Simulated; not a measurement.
Polarisabilities and homonuclear dispersion coefficients (atomic units). Level of theory: scalar-relativistic Kohn-Sham, exchange-only LDA, spin-polarised, spherical densities, finite nucleus; Fermi nuclear charge, rms radius of each element as measured or else 0.836 A^(1/3) + 0.57 fm (a radial shooting solver on a logarithmic mesh with Libxc functionals). Response by self-consistent Sternheimer equations with the Hartree and adiabatic exchange-only LDA kernel, the relativistic mass of each level held fixed and spin-orbit coupling left out. "Uncoupled" leaves out the induced potential. Quadrupole and octupole values are given only where no p, d or f shell is open.

[
 {"species": "Ne", "configuration": "[Ne]", "alpha1 (bohr^3)": "3.267", "alpha1, uncoupled": "3.757", "alpha2 (bohr^5)": "10.98", "alpha3 (bohr^7)": "80.27", "C6": "8.006", "C8": "130.5", "recommended alpha1": "2.6611 +/- 3e-05"},
 {"species": "Mg2+", "configuration": "[Ne]", "alpha1 (bohr^3)": "0.5229", "alpha1, uncoupled": "0.5946", "alpha2 (bohr^5)": "0.6266", "alpha3 (bohr^7)": "1.354", "C6": "0.6379", "C8": "3.891", "recommended alpha1": "-"},
 {"species": "Al3+", "configuration": "[Ne]", "alpha1 (bohr^3)": "0.2867", "alpha1, uncoupled": "0.3234", "alpha2 (bohr^5)": "0.2490", "alpha3 (bohr^7)": "0.3733", "C6": "0.2694", "C8": "1.200", "recommended alpha1": "-"},
 {"species": "Si4+", "configuration": "[Ne]", "alpha1 (bohr^3)": "0.1728", "alpha1, uncoupled": "0.1936", "alpha2 (bohr^5)": "0.1147", "alpha3 (bohr^7)": "0.1274", "C6": "0.1294", "C8": "0.4428", "recommended alpha1": "-"},
 {"species": "P5+", "configuration": "[Ne]", "alpha1 (bohr^3)": "0.1113", "alpha1, uncoupled": "0.1239", "alpha2 (bohr^5)": "0.05854", "alpha3 (bohr^7)": "0.05034", "C6": "0.06814", "C8": "0.1853", "recommended alpha1": "-"},
 {"species": "S6+", "configuration": "[Ne]", "alpha1 (bohr^3)": "0.07531", "alpha1, uncoupled": "0.08328", "alpha2 (bohr^5)": "0.03222", "alpha3 (bohr^7)": "0.02214", "C6": "0.03844", "C8": "0.08522", "recommended alpha1": "-"},
 {"species": "Cl7+", "configuration": "[Ne]", "alpha1 (bohr^3)": "0.05294", "alpha1, uncoupled": "0.05822", "alpha2 (bohr^5)": "0.01881", "alpha3 (bohr^7)": "0.01058", "C6": "0.02290", "C8": "0.04224", "recommended alpha1": "-"},
 {"species": "Ar8+", "configuration": "[Ne]", "alpha1 (bohr^3)": "0.03838", "alpha1, uncoupled": "0.04200", "alpha2 (bohr^5)": "0.01151", "alpha3 (bohr^7)": "0.005408", "C6": "0.01426", "C8": "0.02224", "recommended alpha1": "-"}
]

Recommended values: Schwerdtfeger and Nagle, table of static dipole polarisabilities (2023 update), measured or computed.

Run times: 8 timed runs behind this took 0.54 to 5.8 s of wall time each (median 0.57 s), on one thread (processor not recorded).
